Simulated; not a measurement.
Ti8+, configuration [He] 2s2 2p5.5 3s2 3p2 4p0.5 (fractional occupations, a model configuration).

Calculated with a radial shooting solver on a logarithmic mesh with Libxc functionals: non-relativistic Kohn-Sham, B86b exchange with PBE correlation, spin-polarised, spherical densities, point nucleus; open shells are filled with parallel spins first.

Energy parts (eV):
| part | energy |
|---|---|
| total | -22221.527 |
| kinetic | 22208.168 |
| electron-nucleus | -50040.025 |
| Hartree | 6591.236 |
| exchange-correlation | -980.905 |

Orbitals (lengths in bohr, moments of r in powers of bohr; <r^-3> diverges for s and p1/2; r(max) is where P^2 peaks):
orbital  occ.  eigenvalue (eV)  <r^-3>   r(max)
1s up       1        -5052.924       -  0.04612
1s down     1        -5050.267       -  0.04611
2s up       1        -725.6323       -   0.2690
2s down     1        -722.0340       -   0.2693
2p up       3        -641.8942   267.6   0.2178
2p down   2.5        -637.4379   266.6   0.2183
3s up       1        -214.2233       -   0.8081
3s down     1        -208.1720       -   0.8092
3p up       2        -189.4663   45.61   0.8055
3p down     0        -183.4997   45.42   0.8070
3d up       0        -151.5216   5.468   0.7212
3d down     0        -146.2149   5.502   0.7159
4s up       0         -95.8677       -    1.783
4s down     0         -92.6266       -    1.792
4p up     0.5         -87.0847   13.81    1.853
4p down     0         -83.8569   14.00    1.862

The highest occupied level is 4p up at -87.085 eV. The configuration is held as typed, so some empty levels lie below it. The electron density at the nucleus is 7189 e/bohr^3. The density falls to 0.001 e/bohr^3 at r = 2.82 bohr. Spin moment in Bohr magnetons: 3. The spin density at the nucleus is -0.718 e/bohr^3 (1s -2.233, 2s 1.142, 3s 0.374), a Fermi contact field of -37.6 T. Summed over all electrons, <r^2> = 6.454 bohr^2, which gives a Langevin (diamagnetic) susceptibility term of -5.11 x 10^-6 cm^3/mol. Virial ratio -V/T = 2.00060.

The calculation behind this needed 0.12 s (wall time) on one thread (processor not recorded).
